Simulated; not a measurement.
Nudged elastic band run: ClH$_{5}$Sn

input.yaml

```yaml
crystal:
  periodic: [false, false, false]
  atoms:
    - { symbol: Sn, position_ang: [0.466129, 0.0, -0.117879] }
    - { symbol: Cl, position_ang: [0.609642, 0.0, 2.229473] }
    - { symbol: H, position_ang: [2.075936, 0.0, -0.675931] }
    - { symbol: H, position_ang: [-0.378688, 1.420005, -0.532556] }
    - { symbol: H, position_ang: [-0.378688, -1.420005, -0.532556] }
    - { symbol: H, position_ang: [-3.234001, 0.0, 1.205148] }
    - { symbol: H, position_ang: [-2.716131, 0.0, 1.742102] }
basis:
  gaussian: { orbitals: def2-mTZVP }
hamiltonian:
  xc: pbe0
neb:
  order_check: false
  images: 9
  f_tol: 0.5
  max_iterations: 60
  final_atoms:
    - { symbol: Sn, position_ang: [-0.05620629, -2.1e-07, -0.64738382] }
    - { symbol: Cl, position_ang: [-1.84454401, 1.61e-06, 3.83395375] }
    - { symbol: H, position_ang: [1.64048445, -1.27e-06, -0.47416207] }
    - { symbol: H, position_ang: [-0.57678274, 1.40253617, -1.4662976] }
    - { symbol: H, position_ang: [-0.57678428, -1.40253483, -1.46629877] }
    - { symbol: H, position_ang: [-0.75774228, -8.7e-07, 0.92116897] }
    - { symbol: H, position_ang: [-1.38422584, -6.0e-07, 2.61682054] }
  initial_path:
    images:
      - { positions_ang: [[0.466129, 0.0, -0.117879], [0.609642, 0.0, 2.229473], [2.075936, 0.0, -0.675931], [-0.378688, 1.420005, -0.532556], [-0.378688, -1.420005, -0.532556], [-3.234001, 0.0, 1.205148], [-2.716131, 0.0, 1.742102]] }
      - { positions_ang: [[0.37399425, 0.0, -0.09312017], [0.4824115, 0.0, 2.33672441], [1.99131993, 0.0, -0.65163332], [-0.46440626, 1.419964, -0.54263225], [-0.46440626, -1.419964, -0.54263225], [-2.9747539, 0.0, 1.08946856], [-2.49996025, 0.0, 1.72162602]] }
      - { positions_ang: [[0.28185949, 0.0, -0.06836134], [0.35518099, 0.0, 2.44397581], [1.90670387, 0.0, -0.62733563], [-0.55012453, 1.419923, -0.55270851], [-0.55012453, -1.419923, -0.55270851], [-2.7155068, 0.0, 0.97378912], [-2.28378949, 0.0, 1.70115004]] }
      - { positions_ang: [[0.18972474, 0.0, -0.04360251], [0.22795049, 0.0, 2.55122722], [1.8220878, 0.0, -0.60303795], [-0.63584279, 1.419882, -0.56278476], [-0.63584279, -1.419882, -0.56278476], [-2.4562597, 0.0, 0.85810969], [-2.06761874, 0.0, 1.68067407]] }
      - { positions_ang: [[0.09758998, 0.0, -0.01884368], [0.10071998, 0.0, 2.65847863], [1.73747173, 0.0, -0.57874026], [-0.72156105, 1.419841, -0.57286101], [-0.72156105, -1.419841, -0.57286101], [-2.1970126, 0.0, 0.74243025], [-1.85144799, 0.0, 1.66019809]] }
      - { positions_ang: [[0.00545523, 0.0, 0.00591515], [-0.02651052, 0.0, 2.76573004], [1.65285567, 0.0, -0.55444258], [-0.80727932, 1.4198, -0.58293727], [-0.80727932, -1.4198, -0.58293727], [-1.9377655, 0.0, 0.62675081], [-1.63527723, 0.0, 1.63972211]] }
      - { positions_ang: [[-0.00687708, -4.0e-08, -0.12474464], [-0.39011722, 3.2e-07, 2.97937478], [1.65038142, -2.5e-07, -0.53838648], [-0.76118, 1.41634723, -0.75960933], [-0.76118031, -1.41634697, -0.75960957], [-1.70176085, -1.7e-07, 0.68563444], [-1.58506696, -1.2e-07, 1.8351418]] }
      - { positions_ang: [[-0.01920938, -8.0e-08, -0.25540444], [-0.75372392, 6.4e-07, 3.19301952], [1.64790718, -5.1e-07, -0.52233038], [-0.71508069, 1.41289447, -0.9362814], [-0.7150813, -1.41289393, -0.93628187], [-1.46575621, -3.5e-07, 0.74451808], [-1.53485668, -2.4e-07, 2.03056148]] }
      - { positions_ang: [[-0.03154169, -1.2e-07, -0.38606423], [-1.11733062, 9.6e-07, 3.40666427], [1.64543294, -7.6e-07, -0.50627428], [-0.66898137, 1.4094417, -1.11295347], [-0.6689823, -1.4094409, -1.11295417], [-1.22975157, -5.2e-07, 0.80340171], [-1.4846464, -3.6e-07, 2.22598117]] }
      - { positions_ang: [[-0.04387399, -1.6e-07, -0.51672402], [-1.48093732, 1.29e-06, 3.62030901], [1.64295869, -1.02e-06, -0.49021818], [-0.62288206, 1.40598894, -1.28962554], [-0.62288329, -1.40598786, -1.28962647], [-0.99374692, -7.0e-07, 0.86228534], [-1.43443612, -4.8e-07, 2.42140086]] }
      - { positions_ang: [[-0.05620629, -2.1e-07, -0.64738382], [-1.84454401, 1.61e-06, 3.83395375], [1.64048445, -1.27e-06, -0.47416207], [-0.57678274, 1.40253617, -1.4662976], [-0.57678428, -1.40253483, -1.46629877], [-0.75774228, -8.7e-07, 0.92116897], [-1.38422584, -6.0e-07, 2.61682054]] }
```

Command:

```bash
$ dft run input.yaml --threads 1 --pin off --max-ram 2048MiB --backend cpu --events-out ev --progress --plain --runs-dir out
```

Output, in part (warnings, iteration lines, the closing report on the highest movable image, with atoms numbered from 0):

```
NEB end point (image 0): max|allowed force component| = 2.245e-2 eV/Å (the criterion of neb.relax_end_points is 1.000e-1)
NEB end point (image 10): max|allowed force component| = 1.227e-3 eV/Å (the criterion of neb.relax_end_points is 1.000e-1)
NEB iter   1: max|band force component| = 4.361e0 eV/Å  barrier→ = 3.0507 eV  barrier← = 2.3145 eV  Δτ_max = 0.2000 Å  (277 SCF iters)
NEB iter   2: max|band force component| = 2.192e0 eV/Å  barrier→ = 2.4475 eV  barrier← = 1.7112 eV  Δτ_max = 0.2000 Å  (246 SCF iters)
NEB iter   3: max|band force component| = 1.454e0 eV/Å  barrier→ = 2.1456 eV  barrier← = 1.4093 eV  Δτ_max = 0.2000 Å  (247 SCF iters)
NEB iter   4: max|band force component| = 1.488e0 eV/Å  barrier→ = 2.0901 eV  barrier← = 1.3538 eV  Δτ_max = 0.2000 Å  (251 SCF iters)
NEB iter   5: max|band force component| = 5.908e-1 eV/Å  barrier→ = 2.0659 eV  barrier← = 1.3297 eV  Δτ_max = 0.1431 Å  (243 SCF iters)
NEB iter   6: max|band force component| = 5.647e-1 eV/Å  barrier→ = 1.8395 eV  barrier← = 1.1033 eV  Δτ_max = 0.1963 Å  (235 SCF iters)
NEB iter   7: max|band force component| = 1.851e0 eV/Å  barrier→ = 1.8668 eV  barrier← = 1.1305 eV  Δτ_max = 0.0990 Å  (237 SCF iters)
NEB iter   8: max|band force component| = 1.713e0 eV/Å  barrier→ = 1.8238 eV  barrier← = 1.0875 eV  Δτ_max = 0.1994 Å  (235 SCF iters)
NEB iter   9: max|band force component| = 6.569e0 eV/Å  barrier→ = 1.8626 eV  barrier← = 1.1263 eV  Δτ_max = 0.0992 Å  (240 SCF iters)
NEB iter  10: max|band force component| = 8.810e-1 eV/Å  barrier→ = 1.9317 eV  barrier← = 1.1955 eV  Δτ_max = 0.1231 Å  (226 SCF iters)
NEB iter  11: max|band force component| = 7.087e-1 eV/Å  barrier→ = 1.9092 eV  barrier← = 1.1729 eV  CI = image 4  Δτ_max = 0.1738 Å  (215 SCF iters)
NEB iter  12: max|band force component| = 5.537e-1 eV/Å  barrier→ = 2.0782 eV  barrier← = 1.3419 eV  CI = image 4  Δτ_max = 0.0805 Å  (244 SCF iters)
NEB iter  13: max|band force component| = 7.704e-1 eV/Å  barrier→ = 2.0677 eV  barrier← = 1.3315 eV  CI = image 4  Δτ_max = 0.0414 Å  (219 SCF iters)
NEB iter  14: max|band force component| = 4.154e-1 eV/Å  barrier→ = 2.0614 eV  barrier← = 1.3251 eV  CI = image 4  Δτ_max = 0.0000 Å  (439 SCF iters)
Total energy: -18429.27482383 eV, -677.2633579646 hartree
Atom 0 at    -0.242100    -0.000000    -0.214888 Å, force    -0.011631    -0.000000     0.054698 eV/Å
Atom 1 at    -0.004401     0.000000     2.715882 Å, force    -0.103088     0.000000    -0.077755 eV/Å
Atom 2 at     1.433026    -0.000000     0.052307 Å, force     0.017686    -0.000000    -0.019986 eV/Å
Atom 3 at    -0.784441     1.442553    -0.944535 Å, force    -0.000748     0.007129    -0.004792 eV/Å
Atom 4 at    -0.784442    -1.442553    -0.944535 Å, force    -0.000748    -0.007129    -0.004792 eV/Å
Atom 5 at    -1.839029    -0.000000     0.932301 Å, force    -0.060021     0.000000    -0.091277 eV/Å
Atom 6 at    -1.334414    -0.000000     1.721270 Å, force     0.158550    -0.000000     0.143902 eV/Å
Dipole moment:    -0.131531     0.000000    -0.907881 e Å
```

The run converged. The threshold of 0.5 eV/Å is loose, so the images may lie well off the minimum-energy path. Another band between the same ends (9 images) ends at a top of the same energy, where a vibrational analysis finds 2 clearly imaginary modes. The orbitals stay closed-shell, which can raise the energy where a bond breaks towards radicals; this wasn't checked here.

Final band (atoms are numbered from 1 in the order of the input):

```tsv
image	path coordinate (Å)	energy (eV)	Sn1–Cl2 (Å)	H6–H7 (Å)	Sn1–H6 (Å)
0	0.00	0.00	2.35	0.75	3.93
1	0.68	0.02	2.35	0.75	3.32
2	1.37	0.23	2.38	0.75	2.78
3	2.05	1.04	2.53	0.77	2.31
4	2.73	2.06	2.94	0.94	1.97
5	3.33	1.29	3.31	1.33	1.78
6	3.90	0.86	3.77	1.59	1.75
7	4.48	0.76	4.25	1.89	1.72
8	5.05	0.74	4.55	1.87	1.72
9	5.63	0.74	4.74	1.82	1.72
10	6.20	0.74	4.82	1.81	1.72
```

Time of the run: 6.3 min on 1 thread of Arm Neoverse V1, on a shared host, peak memory 0.15 GiB.
